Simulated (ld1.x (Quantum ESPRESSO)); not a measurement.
**U: excitation energies, all-electron against ultrasoft**

uranium (U), ultrasoft, made with ld1.x (Quantum ESPRESSO) 7.5 (LDA (PZ), scalar-relativistic). Core [Xe] 4f14 5d10, reference 5f3 6s2 6p6 6d1 7s1 7p1. Waves: 6s (bound): rcut 1.85, rcutus 2.00 bohr; 7s (bound): rcut 1.85, rcutus 2.00 bohr; 6p (bound): rcut 2.55, rcutus 3.25 bohr; 7p (bound): rcut 2.55, rcutus 3.25 bohr; 6d (bound): rcut 2.10, rcutus 2.85 bohr; 6d channel at 2.05 Ry: rcut 2.10, rcutus 2.85 bohr; 5f (bound): rcut 1.70, rcutus 1.95 bohr; 5f channel at 2.95 Ry: rcut 1.70, rcutus 1.95 bohr. Local part: all-electron potential smoothed inside 2.50 bohr (lloc = -1). Core correction: Bessel-smoothed model core, default radius (core density twice the valence density). Augmentation charge: PSQ, radius 1.90 bohr.

Energies are relative to the spin-unpolarised reference configuration 5f3 6s2 6p6 6d1 7s1 7p1; without spin polarisation the order of configurations can differ from experiment. Not all tests gave a result: test run stopped at test 5 of 9 (negative rho). The frozen-core shift is the all-electron ΔE with the core orbitals held at their reference shape minus the fully relaxed ΔE.

Its overlap operator is not positive definite in a basis up to 400 Ry (lowest eigenvalue p -0.22), so the file is unfit for use: the generalised eigenproblem breaks down once the basis is large enough, and its test numbers describe a broken file.

```csv
valence configuration,charge,ΔE all-electron (eV),error AE − PS (meV),frozen-core shift (meV)
5f3 6s2 6p6 6d1 7s2 7p0,0,-3.281,-2.3,-1.6
5f3 6s2 6p6 6d1 7s1 7p0,+1,3.651,-5.3,+2.2
5f3 6s2 6p6 6d1 7s0 7p0,+2,15.996,-10,+8.0
5f3 6s2 6p6 6d1.5 7s1.5 7p0,0,-2.297,-7.1,-0.4
```

A variational frozen-core shift is positive and of second order in the change. This column holds negative values, so the frozen-core run of ld1.x carries numerical noise or an error of first order here, and the column gives no more than the rough size of the effect.

The ghost test of this file was not conclusive.

Time and hardware: the calculation behind this took 3.9 s (wall time) on one thread (processor not recorded).
